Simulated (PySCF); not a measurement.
Species: C₅H₆F₃P.
Geometry (GFN2-xTB, Å), atoms numbered from 1 in this order:
```
atom  x, y, z in Å
C1     2.205   -1.996    0.696
C2     1.411   -1.005    0.014
C3     0.699   -0.194   -0.522
P4    -0.173    1.053   -1.405
C5    -1.785    0.184   -1.652
C6    -0.714    1.972    0.162
F7     0.320    2.590    0.747
F8    -1.274    1.188    1.099
F9    -1.624    2.917   -0.132
H10    3.132   -2.167    0.150
H11    1.653   -2.933    0.768
H12    2.443   -1.646    1.700
H13   -2.102   -0.328   -0.744
H14   -1.661   -0.541   -2.455
H15   -2.536    0.914   -1.954
```

Method: TDDFT CAM-B3LYP/def2-SVPD, vertical, gas phase, core orbitals frozen in the response in PySCF 2.14.0, density-fitted response routines.

```
state  λ (nm)  E (eV)      f  |μ| (D)     main configurations (H = HOMO, L = LUMO)
   S1   228.3    5.43  0.014     0.82                                    H→L (79%)
   S2   204.1    6.08  0.016     0.83        H→L+1 (34%), H-1→L (33%), H→L+2 (12%)
   S3   190.8    6.50  0.011     0.66  H-1→L+1 (56%), H-1→L+2 (15%), H-1→L+5 (12%)
   S4   180.5    6.87  0.023     0.95            H→L+2 (46%), H→L (8%), H→L+3 (8%)
   S5   176.7    7.02  0.180     2.60        H→L+1 (36%), H-1→L (16%), H-2→L (11%)
   S6   173.0    7.17  0.202     2.73         H-2→L (36%), H→L+2 (19%), H-1→L (9%)
   S7   164.5    7.54  0.010     0.60     H-1→L+2 (61%), H-1→L+1 (16%), H-1→L (8%)
   S8   161.7    7.67  0.042     1.20        H→L+4 (31%), H-2→L (26%), H→L+3 (16%)
```

Triplets, Tamm–Dancoff:

| state | E (eV) | λ (nm) | main configurations (H = HOMO, L = LUMO) |
| --- | --- | --- | --- |
| T1 | 4.77 | 259.9 | H→L (65%), H→L+1 (21%) |
| T2 | 4.97 | 249.4 | H-1→L (23%), H→L+1 (16%), H→L (16%) |
| T3 | 5.30 | 234.0 | H-1→L (40%), H→L+1 (20%), H→L+2 (10%) |

The lowest singlet comes at 228 nm (524 kJ/mol) in the ultraviolet; it is weak; its leading configuration is HOMO→LUMO (79%). The most intense listed level is S6 at 7.17 eV (173 nm, f = 0.202), 1.74 eV above S1. Löwdin shares by element: HOMO carbon 49% or more, phosphorus 35% (atoms not listed hold the other 16%); LUMO carbon 42% or more, phosphorus 26% (atoms not listed hold the other 31%). Weighted by f, the mean energy of these states is 7.05 eV. Of the 8 states listed, 8 reach f = 0.01 and none stays under 0.0005. The oscillator strengths of these states sum to 0.499; summed over the whole spectrum of an exact calculation they would give the number of electrons, 78 (Thomas–Reiche–Kuhn). Only the lowest 8 singlets were computed, as vertical energies without vibronic structure.

The TDDFT CAM-B3LYP/def2-SVPD run behind this (15 atoms in its input) took 66 s of wall time on one thread of Arm Neoverse V2, with a peak memory of 1.1 GiB. The host was shared, so the time is rough.
